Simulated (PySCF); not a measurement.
## A survey of $^{19}$F NMR shifts

- NMR shieldings at PBE0/pcSseg-1/GIAO
- geometry: GFN2-xTB
- run in PySCF 2.14
- no relativistic terms, a single conformation, one averaged value for each set of equivalent atoms, no solvent

Shieldings were converted by a linear fit to measured shifts: $^{19}$F (scatter 6.0 ppm rms, 7.0 ppm with the 5 outliers that the fit left out vs CFCl3, solution or neat liquid, with a term for F on sp3 carbon). Occasional misses reach two or three times the rms, and more in compound classes unlike the fitted ones.

Problem. Give the $^{19}$F shifts of `C=C[C@H](OCF)C(F)F`, `CC[C@H](C=O)C(F)(F)F`, `N#C/C(=C/F)OC=O`, `C=CCOC(=O)[C@H](C)C(F)F`, `FC(F)O[C@@]12CCCC[C@@H]1O2`, `O=C=Pc1cccc(F)c1`.

Solution. 
```csv
compound,environment,δ (ppm)
[CH2:1]=[CH:2][C@H:3]([O:4][CH2:5][F:6])[CH:7]([F:8])[F:9],F8: fluorine of a CF2 group,-118.0
[CH2:1]=[CH:2][C@H:3]([O:4][CH2:5][F:6])[CH:7]([F:8])[F:9],F9: fluorine of a CF2 group,-130.4
[CH2:1]=[CH:2][C@H:3]([O:4][CH2:5][F:6])[CH:7]([F:8])[F:9],F6: fluorine on an sp3 carbon,-139.4
CC[C@H](C=O)C(F)(F)F,fluorine of a CF3 group (×3),-68.9
N#C/C(=C/F)OC=O,vinylic fluorine,-107.5
[CH2:1]=[CH:2][CH2:3][O:4][C:5](=[O:6])[C@H:7]([CH3:8])[CH:9]([F:10])[F:11],F11: fluorine of a CF2 group,-117.0
[CH2:1]=[CH:2][CH2:3][O:4][C:5](=[O:6])[C@H:7]([CH3:8])[CH:9]([F:10])[F:11],F10: fluorine of a CF2 group,-129.5
[F:1][CH:2]([F:3])[O:4][C@@:5]12[CH2:6][CH2:7][CH2:8][CH2:9][C@@H:10]1[O:11]2,F1: fluorine of a CF2 group,-75.7
[F:1][CH:2]([F:3])[O:4][C@@:5]12[CH2:6][CH2:7][CH2:8][CH2:9][C@@H:10]1[O:11]2,F3: fluorine of a CF2 group,-91.4
O=C=Pc1cccc(F)c1,aryl fluorine,-110.1
```

Problem. Match the shifts -46.5, -71.5, -103.3 ppm to `C=C[C@H](CO)C(F)(F)F`, `O=C(Cl)C(F)(F)C(=O)Cl`, `CCSC(F)(F)F`.

Solution. -46.5: CCSC(F)(F)F (fluorine of an SCF3 group); -71.5: C=C[C@H](CO)C(F)(F)F (fluorine of a CF3 group); -103.3: O=C(Cl)C(F)(F)C(=O)Cl (fluorine of a CF2 group).

Time and hardware: 9 timed runs behind this (PBE0/pcSseg-1 NMR shielding; inputs of 9 to 21 atoms) took 10 to 95 s of wall time each (median 53 s), on one thread of various AMD EPYC, Arm Neoverse and Intel Xeon processors (where recorded). Some hosts were shared, so the times are rough.
